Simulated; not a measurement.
`[SiH]S` + `CC(C)BCl` → `CC(C)[SiH]` + `SBCl` at 400 K and 1 bar (redistribution).

Computed with an electronic-structure code on PBE0-D4/def2-TZVP structures; ΔE is electronic, products minus reactants. CCSD(T)/CBS is the MP2 limit (def2-TZVPP, def2-QZVPP) plus CCSD(T) − MP2 in def2-TZVPP, frozen cores. This one scheme is used for every species. One conformer a species, not always the lowest.

```json
{"species": "`[SiH]S`", "CCSD(T)/CBS energy (Eh)": "-688.02937", "H − E (kJ/mol)": "61.1", "S (J/(mol·K))": "271.5"}
{"species": "`CC(C)BCl`", "CCSD(T)/CBS energy (Eh)": "-603.58867", "H − E (kJ/mol)": "314.0", "S (J/(mol·K))": "380.7"}
{"species": "`CC(C)[SiH]`", "CCSD(T)/CBS energy (Eh)": "-407.98328", "H − E (kJ/mol)": "290.8", "S (J/(mol·K))": "339.2"}
{"species": "`SBCl`", "CCSD(T)/CBS energy (Eh)": "-883.61129", "H − E (kJ/mol)": "81.6", "S (J/(mol·K))": "297.8"}
```

H − E and S are ideal-gas, rigid-rotor, harmonic terms from PBE0-D4/def2-TZVP, for one conformer and one mirror image of each species. 1 Eh = 2625.50 kJ/mol, R = 8.31446 J/(mol·K).

Problem. By hand: ΔE, ΔH, ΔS and ΔG.

Solution. ΔE = (-407.98328) + (-883.61129) − (-688.02937) − (-603.58867) = 0.02347 Eh = 61.6 kJ/mol. Δ(H − E) = 290.8 + 81.6 − 61.1 − 314.0 = -2.7, so ΔH = 58.9 kJ/mol. ΔS = 339.2 + 297.8 − 271.5 − 380.7 = -15.2 J/(mol·K). ΔG = 58.9 − 400 × (-15.2)/1000 = 65.0 kJ/mol.

Problem. By hand: the equilibrium constant, and the temperature at which ΔG would vanish if ΔH and ΔS stayed fixed.

Solution. log₁₀ K = −ΔG/(RT ln 10) = -8.5. ΔH and −TΔS have one sign here, so there is no such temperature.

ΔH outweighs TΔS. A doubt of 5 kJ/mol in ΔE shifts log₁₀ K by 0.7 here. Other conformers and mirror images would add mixing entropy, several J/(mol·K) or more a flexible species. Modes under 60 cm⁻¹, often nearly free rotors, make the harmonic entropy too high. These are equilibria of isolated gas molecules and say nothing of rates. Largest T1 diagnostic: 0.016 (customary marks: 0.02 for closed shells, 0.045 for open ones).

Wall times of runs on species here (4 to 13 atoms): PBE0-D4/def2-TZVPP single point (4 runs), 1.3 to 4.6 s each on 2 to 4 threads; PBE0-D4/def2-TZVP relaxation (4 runs), 7 to 49 s each on 2 to 4 threads; MP2/def2-QZVPP single point (2 runs), 30 to 51 s each on 2 to 4 threads; CCSD(T)/def2-TZVPP single point (4 runs), 3.8 s to 10 min each on 2 to 4 threads; PBE0-D4/def2-TZVP vibrational analysis (4 runs), 26 s to 3.9 min each on 2 to 4 threads; CCSD(T)/def2-QZVPP single point (2 runs), 27 s to 5.5 min each on 2 threads. The processor was Arm Neoverse V1 (where recorded). Some hosts were shared with other jobs. The program was a development build.
